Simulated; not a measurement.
The curium ion Cm2+, 94 electrons, occupied as [Rn] 5f6.5 7s1.5 (fractional occupations, a model configuration).

All-electron calculation, Dirac Kohn-Sham, PBE, spin-unpolarised, spherical densities, point nucleus; open shells are shared between the two j in proportion to 2j + 1. Program: a radial shooting solver on a logarithmic mesh with Libxc functionals.

Energy parts (eV):
total: -853500.70
kinetic: 1074960.07
electron-nucleus: -2228486.20
Hartree: 314118.60
exchange-correlation: -14093.18

Orbitals (lengths in bohr, moments of r in powers of bohr; <r^-3> diverges for s and p1/2; r(90%) holds 90 % of the orbital's charge):
| orbital | occ. | eigenvalue (eV) | <r^-3> | <r^4> | r(90%) | small-component weight |
|---|---|---|---|---|---|---|
| 1s1/2 | 2 | -128661.7 | - | 1.549e-07 | 0.0238 | 1.41e-01 |
| 2s1/2 | 2 | -24441.21 | - | 0.00002057 | 0.0839 | 3.36e-02 |
| 2p1/2 | 2 | -23589.85 | - | 0.00001163 | 0.0724 | 3.37e-02 |
| 2p3/2 | 4 | -18845.27 | 41290 | 0.00002369 | 0.0868 | 2.79e-02 |
| 3s1/2 | 2 | -6270.153 | - | 0.0007309 | 0.204 | 1.16e-02 |
| 3p1/2 | 2 | -5885.147 | - | 0.0006160 | 0.196 | 1.15e-02 |
| 3p3/2 | 4 | -4779.521 | 10440 | 0.001033 | 0.223 | 9.84e-03 |
| 3d3/2 | 4 | -4184.345 | 1865 | 0.0006462 | 0.199 | 9.74e-03 |
| 3d5/2 | 6 | -3965.904 | 1398 | 0.0007470 | 0.206 | 9.33e-03 |
| 4s1/2 | 2 | -1653.931 | - | 0.01451 | 0.427 | 4.28e-03 |
| 4p1/2 | 2 | -1478.670 | - | 0.01464 | 0.429 | 4.17e-03 |
| 4p3/2 | 4 | -1184.217 | 2820 | 0.02327 | 0.482 | 3.52e-03 |
| 4d3/2 | 4 | -909.7175 | 477.4 | 0.02379 | 0.486 | 3.30e-03 |
| 4d5/2 | 6 | -856.4414 | 347.8 | 0.02696 | 0.502 | 3.15e-03 |
| 4f5/2 | 6 | -495.0513 | 88.19 | 0.02667 | 0.501 | 2.81e-03 |
| 4f7/2 | 8 | -480.6662 | 82.06 | 0.02831 | 0.509 | 2.75e-03 |
| 5s1/2 | 2 | -391.4579 | - | 0.2476 | 0.865 | 1.43e-03 |
| 5p1/2 | 2 | -321.3270 | - | 0.2917 | 0.903 | 1.33e-03 |
| 5p3/2 | 4 | -247.9682 | 699.6 | 0.4675 | 1.02 | 1.10e-03 |
| 5d3/2 | 4 | -145.8992 | 100.2 | 0.7481 | 1.15 | 8.95e-04 |
| 5d5/2 | 6 | -134.9330 | 71.81 | 0.8593 | 1.19 | 8.44e-04 |
| 6s1/2 | 2 | -73.8850 | - | 5.667 | 1.89 | 3.59e-04 |
| 6p1/2 | 2 | -52.8651 | - | 8.865 | 2.12 | 2.91e-04 |
| 6p3/2 | 4 | -40.4372 | 113.0 | 15.96 | 2.46 | 2.18e-04 |
| 5f5/2 | 2.78571 | -25.7546 | 9.428 | 5.505 | 1.86 | 4.37e-04 |
| 5f7/2 | 3.71429 | -24.2935 | 8.544 | 6.217 | 1.91 | 4.18e-04 |
| 7s1/2 | 1.5 | -17.4931 | - | 186.4 | 4.56 | 6.45e-05 |

The highest occupied level is 7s1/2 at -17.493 eV. The density falls to 0.001 e/bohr^3 at r = 4.43 bohr. Summed over all electrons, <r^2> = 66.08 bohr^2, which gives a Langevin (diamagnetic) susceptibility term of -52.3 x 10^-6 cm^3/mol.

Run time: the run behind this needed 0.2 s on one thread (processor not recorded).
